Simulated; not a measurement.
`[NH2][Zn][Br]` + H₂O → `[NH2][Zn][OH]` + HBr at 500 K and 1 bar (formal hydrolysis of a Zn–Br bond).

Gas-phase electronic energies from the program, PBE0-D4/def2-TZVP geometries. CCSD(T)/CBS adds triple-zeta CCSD(T) − MP2 to the extrapolated MP2 energy (def2 sets, frozen cores). This one scheme is used for every species. For Br outer-core shells are correlated without core-valence functions, which leaves a few kJ/mol of doubt a bond. Scalar relativity is left out up to krypton. Each species was taken in one conformer, which may not be the lowest.

```json
{"species": "`[NH2][Zn][Br]`", "CCSD(T)/CBS energy (Eh)": "-4407.67573", "H − E (kJ/mol)": "98.0", "S (J/(mol·K))": "346.2"}
{"species": "H₂O", "CCSD(T)/CBS energy (Eh)": "-76.37941", "H − E (kJ/mol)": "73.2", "S (J/(mol·K))": "206.3"}
{"species": "`[NH2][Zn][OH]`", "CCSD(T)/CBS energy (Eh)": "-1910.09198", "H − E (kJ/mol)": "132.5", "S (J/(mol·K))": "338.6"}
{"species": "HBr", "CCSD(T)/CBS energy (Eh)": "-2573.91920", "H − E (kJ/mol)": "30.5", "S (J/(mol·K))": "213.7"}
```

H − E and S are ideal-gas, rigid-rotor, harmonic terms from PBE0-D4/def2-TZVP, for one conformer and one mirror image of each species. 1 Eh = 2625.50 kJ/mol, R = 8.31446 J/(mol·K).

By hand: ΔE, ΔH, ΔS and ΔG.

ΔE = (-1910.09198) + (-2573.91920) − (-4407.67573) − (-76.37941) = 0.04396 Eh = 115.4 kJ/mol. Δ(H − E) = 132.5 + 30.5 − 98.0 − 73.2 = -8.2, so ΔH = 107.2 kJ/mol. ΔS = 338.6 + 213.7 − 346.2 − 206.3 = -0.2 J/(mol·K). ΔG = 107.2 − 500 × (-0.2)/1000 = 107.3 kJ/mol.

By hand: the equilibrium constant, and the temperature at which ΔG would vanish if ΔH and ΔS stayed fixed.

log₁₀ K = −ΔG/(RT ln 10) = -11.2. ΔH and −TΔS have one sign here, so there is no such temperature.

The number of gas molecules stays the same, so ΔS is small and ΔH decides. A doubt of 5 kJ/mol in ΔE shifts log₁₀ K by 0.5 here. Other conformers and mirror images would add mixing entropy, several J/(mol·K) or more a flexible species. These are equilibria of isolated gas molecules and say nothing of rates. Largest T1 diagnostic: 0.017 (customary marks: 0.02 for closed shells, 0.045 for open ones).

ΔS is within the doubt of such terms, so its sign, and with it that verdict, could turn.

Wall-clock times of runs on species here (2 to 6 atoms): PBE0-D4/def2-TZVP relaxation (4 runs), 0.8 to 26 s each; PBE0-D4/def2-TZVP vibrational analysis (4 runs), 0.8 to 88 s each. They ran on 2 to 4 threads of AMD EPYC 7R13 (where recorded). Some hosts were shared, so the times are rough. The program was a development build.
